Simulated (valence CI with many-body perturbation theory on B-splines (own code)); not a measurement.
Forbidden lines of Fl⁶⁵⁺

Computed by configuration interaction combined with many-body perturbation theory (CI+MBPT): three valence electrons over a frozen Dirac-Fock core [Kr] 4d10, radial functions for each j: 8 s, 8 p, 9 d, 9 f, 6 g, 3 h, 2 i, with the one-electron correlation potential Σ1, the two-electron term Σ2, the three-electron term Σ3, Breit, model QED; selected CI, second order for the rest (own B-spline code, finite nucleus).

No measured spectrum was set against this ion. As an estimate, large intervals hold to a few tenths of a per cent, small ones and those within an open d or f shell to about a per cent. Core correlation moves these levels by up to 13000 cm⁻¹, and in measured spectra 5 to 20 % of such shifts remained as error; rates that hang on mixing are uncertain with them. Only levels of the ground parity were solved; by the run's estimate the other parity begins above the list, which can be wrong where configurations are misplaced. The start configuration was taken from a lighter ion of the sequence.

Lines 1 to 50 of 120 in falling wavelength, among levels below 184.06 eV, chosen from the decays that carry over 1 % of a level's rate. Wavelengths and rates use the calculated energies. Electric multipoles are in the length gauge, E1 and E2 with the static RPA response of the core. Weak lines are less certain than strong ones. Lines between different terms over intervals too small for the method are left out, as are lines whose strength nearly cancels. The highest levels of a list are the least certain.

Levels are named by their leading jj configuration (3d3/2^4 stands for four electrons in 3d with j = 3/2), which in mixed levels can hold well under half, so a name can repeat and another be missing. Letters in brackets count levels of one name in rising energy.

```
λ vac (nm)                       Upper                       Lower  Type   A (s⁻¹)  Branch %
     269.2      (4f5/2^2 4f7/2) J=15/2      (4f5/2^2 4f7/2) J=13/2    M1  3.15e+02     100.0
     267.6   (4f5/2^2 4f7/2) J=9/2 [b]  (4f5/2^2 4f7/2) J=11/2 [b]    M1  3.07e+02       1.7
     177.5             (4f5/2^3) J=5/2             (4f5/2^3) J=3/2    M1  3.38e+01      88.8
     163.6   (4f5/2^2 4f7/2) J=9/2 [b]   (4f5/2^2 4f7/2) J=7/2 [b]    M1  1.95e+03      10.7
     141.1  (4f5/2^2 4f7/2) J=11/2 [b]      (4f5/2^2 4f7/2) J=13/2    M1  5.56e+02       1.5
     134.2      (4f5/2^2 4f7/2) J=13/2  (4f5/2^2 4f7/2) J=11/2 [a]    M1  4.26e+03      97.7
     96.32  (4f5/2^2 4f7/2) J=11/2 [b]   (4f5/2^2 4f7/2) J=9/2 [a]    M1  1.23e+03       3.4
     74.34   (4f5/2^2 4f7/2) J=7/2 [c]   (4f5/2^2 4f7/2) J=9/2 [b]    M1  3.98e+03       3.1
     70.82   (4f5/2^2 4f7/2) J=9/2 [b]   (4f5/2^2 4f7/2) J=9/2 [a]    M1  2.28e+03      12.5
     70.72             (4f5/2^3) J=5/2             (4f5/2^3) J=9/2    E2  4.21e+00      11.1
     68.79  (4f5/2^2 4f7/2) J=11/2 [b]  (4f5/2^2 4f7/2) J=11/2 [a]    M1  1.45e+03       4.0
     57.14   (4f5/2^2 4f7/2) J=7/2 [c]   (4f5/2^2 4f7/2) J=5/2 [b]    M1  1.98e+04      15.4
     54.72   (4f5/2^2 4f7/2) J=9/2 [b]  (4f5/2^2 4f7/2) J=11/2 [a]    M1  5.78e+02       3.2
     51.12   (4f5/2^2 4f7/2) J=7/2 [c]   (4f5/2^2 4f7/2) J=7/2 [b]    M1  3.09e+03       2.4
     49.90   (4f5/2 4f7/2^2) J=5/2 [c]   (4f5/2 4f7/2^2) J=3/2 [b]    M1  3.05e+04       2.7
     41.52   (4f5/2^2 4f7/2) J=7/2 [c]   (4f5/2^2 4f7/2) J=5/2 [a]    M1  9.68e+03       7.6
     39.76   (4f5/2 4f7/2^2) J=5/2 [b]   (4f5/2^2 4f7/2) J=7/2 [c]    M1  2.55e+04       1.1
     37.55   (4f5/2 4f7/2^2) J=7/2 [b]   (4f5/2^2 4f7/2) J=7/2 [c]    M1  1.80e+05      13.7
     33.84            (4f7/2^3) J=15/2      (4f5/2 4f7/2^2) J=17/2    M1  3.02e+04       1.3
     33.22   (4f5/2 4f7/2^2) J=9/2 [c]   (4f5/2^2 4f7/2) J=7/2 [c]    M1  4.65e+04       6.6
     31.95   (4f5/2^2 4f7/2) J=5/2 [a]             (4f5/2^3) J=5/2    M1  8.31e+04       9.8
     31.63   (4f5/2^2 4f7/2) J=7/2 [a]             (4f5/2^3) J=5/2    M1  3.08e+04      12.8
     31.61   (4f5/2^2 4f7/2) J=3/2 [a]             (4f5/2^3) J=5/2    M1  5.42e+04       6.8
     31.10  (4f5/2 4f7/2^2) J=11/2 [a]  (4f5/2^2 4f7/2) J=11/2 [b]    M1  6.52e+04       6.1
     30.69   (4f5/2 4f7/2^2) J=9/2 [b]   (4f5/2^2 4f7/2) J=9/2 [b]    M1  2.74e+05      16.1
     29.94  (4f5/2 4f7/2^2) J=13/2 [a]      (4f5/2^2 4f7/2) J=13/2    M1  2.10e+05       9.2
     29.91   (4f5/2 4f7/2^2) J=7/2 [c]   (4f5/2^2 4f7/2) J=7/2 [c]    M1  2.20e+05      28.7
     29.47   (4f5/2 4f7/2^2) J=3/2 [a]   (4f5/2^2 4f7/2) J=3/2 [b]    M1  3.67e+04       2.1
     29.35   (4f5/2 4f7/2^2) J=3/2 [a]   (4f5/2^2 4f7/2) J=5/2 [b]    M1  1.03e+05       5.9
     28.68  (4f5/2 4f7/2^2) J=11/2 [b]   (4f5/2^2 4f7/2) J=9/2 [b]    M1  2.09e+05      22.4
     28.66   (4f5/2 4f7/2^2) J=7/2 [a]   (4f5/2^2 4f7/2) J=7/2 [b]    M1  1.37e+05       7.8
     28.24      (4f5/2 4f7/2^2) J=15/2      (4f5/2^2 4f7/2) J=15/2    M1  5.04e+05      47.7
     27.92   (4f5/2^2 4f7/2) J=7/2 [b]             (4f5/2^3) J=5/2    M1  1.02e+06      98.1
     27.38   (4f5/2 4f7/2^2) J=5/2 [a]   (4f5/2^2 4f7/2) J=3/2 [b]    M1  1.09e+05      10.0
     27.08   (4f5/2^2 4f7/2) J=5/2 [a]             (4f5/2^3) J=3/2    M1  7.62e+05      90.1
     26.89             (4f7/2^3) J=9/2   (4f5/2 4f7/2^2) J=9/2 [b]    M1  1.12e+05       4.8
     26.83   (4f5/2^2 4f7/2) J=3/2 [a]             (4f5/2^3) J=3/2    M1  7.43e+05      93.2
     26.80            (4f7/2^3) J=15/2      (4f5/2 4f7/2^2) J=15/2    M1  6.15e+05      27.0
     26.69            (4f7/2^3) J=11/2  (4f5/2 4f7/2^2) J=13/2 [b]    M1  8.32e+04       3.5
     26.67   (4f5/2 4f7/2^2) J=9/2 [a]   (4f5/2^2 4f7/2) J=7/2 [a]    M1  4.21e+05      22.5
     26.48            (4f7/2^3) J=11/2  (4f5/2 4f7/2^2) J=11/2 [b]    M1  4.70e+05      20.0
     26.46  (4f5/2^2 4f7/2) J=11/2 [a]             (4f5/2^3) J=9/2    M1  1.49e+06     100.0
     26.40   (4f5/2^2 4f7/2) J=5/2 [b]             (4f5/2^3) J=5/2    M1  5.90e+05      61.8
     26.31   (4f5/2^2 4f7/2) J=3/2 [b]             (4f5/2^3) J=5/2    M1  3.33e+05      96.5
     25.90  (4f5/2 4f7/2^2) J=11/2 [b]  (4f5/2^2 4f7/2) J=11/2 [b]    M1  5.98e+05      64.0
     25.87       (4f5/2 4f7/2^2) J=1/2   (4f5/2^2 4f7/2) J=3/2 [b]    M1  9.16e+05      83.1
     25.84   (4f5/2 4f7/2^2) J=9/2 [b]   (4f5/2^2 4f7/2) J=7/2 [b]    M1  1.20e+06      70.3
     25.83   (4f5/2 4f7/2^2) J=5/2 [a]   (4f5/2^2 4f7/2) J=7/2 [b]    M1  1.69e+05      15.5
     25.82       (4f5/2 4f7/2^2) J=1/2       (4f5/2^2 4f7/2) J=1/2    M1  1.15e+05      10.4
     25.70  (4f5/2 4f7/2^2) J=13/2 [b]  (4f5/2^2 4f7/2) J=11/2 [b]    M1  2.66e+05      43.3
```

Timing: the run behind this took 99 s on one thread of Arm Neoverse V1. The host was shared with other jobs.
